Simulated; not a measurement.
GeO+, multiplicity 2 (lowest of 2S+1 = 2, 4 at CCSD(T)/def2-TZVPP on PBE0 minima; our sources give no spin for the ground state, which may be another), most abundant isotopes (15.9949 and 73.9212 u). Constants from fifth-degree fits in 1/R to seven points on the lowest solution found; no spin–orbit coupling, no relativity up to Kr; ω_e x_e and α_e move by some per cent with the fit.

Correlated levels freeze the inner cores; with def2 sets outer-core shells near the valence are correlated too. CBS(a, b) extrapolates the correlation energy as X⁻³ and adds the Hartree–Fock energy of set b.

The values were computed with Gaussian orbitals. Values without a source in brackets are computed.

| level | r_e (Å) | ω_e (cm⁻¹) | ω_e x_e (cm⁻¹) | α_e (cm⁻¹) |
|---|---|---|---|---|
| PBE/def2-TZVPP | 1.8007 | 704.5 | 3.30 | 0.00273 |
| CCSD(T)/CBS(def2-TZVPP, def2-QZVPP) | 1.7616 | 757.1 | 3.38 | 0.00282 |

Derive the rotational constants, the centrifugal constant, the fundamental, the zero-point energy and the force constant.


μ = 13.14963 u.
- PBE/def2-TZVPP: B_e = 16.8576/(μ r_e²) = 0.39537 cm⁻¹; B₀ = B_e − α_e/2 = 0.39401 cm⁻¹; D = 4B_e³/ω_e² = 4.98e-07 cm⁻¹; fundamental ω_e − 2ω_e x_e = 698 cm⁻¹; zero-point energy ω_e/2 − ω_e x_e/4 = 351 cm⁻¹; k = μ(2πcω_e)² = 385 N/m
- CCSD(T)/CBS(def2-TZVPP, def2-QZVPP): B_e = 16.8576/(μ r_e²) = 0.41313 cm⁻¹; B₀ = B_e − α_e/2 = 0.41172 cm⁻¹; D = 4B_e³/ω_e² = 4.92e-07 cm⁻¹; fundamental ω_e − 2ω_e x_e = 750 cm⁻¹; zero-point energy ω_e/2 − ω_e x_e/4 = 378 cm⁻¹; k = μ(2πcω_e)² = 444 N/m
